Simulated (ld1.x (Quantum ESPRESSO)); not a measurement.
Po: one change to a TM potential, before and after

ld1.x (Quantum ESPRESSO) 7.5 input, shortened:

```
&input
   title='Po', zed=84., rel=1, dft='PZ', iswitch=3,
   config='[Xe] 4f14 5d10 6s2 6p2'
 /
 &inputp
   pseudotype=2, tm=.true., lloc=-2, rcloc=1.70,
   nlcc=.true., rcore=0.80
 /
3
6S  1  0   2.00   0.00  1.60  1.60  0.0
6P  2  1   2.00   0.00  1.80  1.80  0.0
5D  3  2  10.00   0.00  1.50  1.50  0.0
 &test
   configts(1)='5d10 6s2 6p2'
 /
```

All-electron outer shells of the reference configuration (LDA (PZ), scalar-relativistic, ld1.x):

| shell | level (eV) | outermost node (bohr) | outermost maximum (bohr) |
| --- | --- | --- | --- |
| 5p | -124.69 | 0.47 | 0.83 |
| 5d | -51.63 | 0.50 | 0.99 |
| 6s | -34.35 | 0.95 | 1.77 |
| 6p | -21.48 | 1.10 | 2.16 |

Change: all radii but the core radius scaled by about 0.88 (s 1.42, p 1.58, d 1.32 bohr); local potential all-electron potential smoothed inside 1.50 bohr (lloc = -2).

Cutoffs: the cutoffs (Ry, on a coarse ladder) from which the occupation-weighted sum of valence levels, in a spherical-Bessel basis at the reference potential, stays within 10 and 1 mRy of its value at 400 Ry; they do not see the model core or the augmentation charge, which bear on the density cutoff. Errors are all-electron minus pseudo energies relative to the spin-unpolarised reference configuration.

**Question.** What does the change do?

**Answer.** The potential gets harder (70 Ry and 110 Ry → 110 Ry and 180 Ry); a bound ghost appears in s, which as a rule spoils a file; the number of tests that count goes from 9 to 5; of the 5 tests that both files solve, the error grows in 2 and shrinks in 1 by more than 15 % and 0.3 meV (median size 8.1 → 95.3 meV). A smaller radius makes the pseudo-wave follow the all-electron one further in, where it bends more sharply, so more plane waves are needed.

```csv
quantity,base,changed
"cutoff, loose",70 Ry,110 Ry
"cutoff, tight",110 Ry,180 Ry
loose cutoff by channel (10 mRy a level),"s 30 Ry, p 30 Ry, d 50 Ry","s 40 Ry, p 80 Ry, d 50 Ry"
bound ghosts,none,s
"tests counted (converged, no solver errors)",9 of 9,5 of 9
"error for 5d10 6s2 6p1, meV [ΔE 25.87 eV]",-4.4,-28
"error for 5d9 6s2 6p5, meV [ΔE 2.57 eV]",-161,-144
"error for 5d9 6s2 6p4, meV [ΔE 13.13 eV]",-99,-95
"error for 5d10 6s2 6p0, meV [ΔE 60.89 eV]",-8.1,-177
"error for 5d10 6s2 6p2 (spin-polarised), meV [ΔE -0.63 eV]",+3.8,-2.6
```

Changed file: Tests not counted: 5d10 6s2 6p4 (converged, but collapsed or in another state, printed error -95.3 eV); 5d10 6s2 6p3 (pseudo-atom not self-consistent, printed error +5.6 eV); 5d10 6s2 6p3.5 (pseudo-atom not self-consistent, printed error +3.4 eV); 5d10 6s2 6p4 (spin-polarised) (pseudo-atom not self-consistent, printed error +6.7 eV). A true bound ghost makes a file unfit for plane-wave use even where its test errors are small: the radial tests pick states by their node count and pass the ghost by. Where a test does run into it, the solver fails or the error is huge.

Of two timed runs behind this, the shorter needed 3.3 s of wall time and the longer 3.5 s, on one thread (processor not recorded).
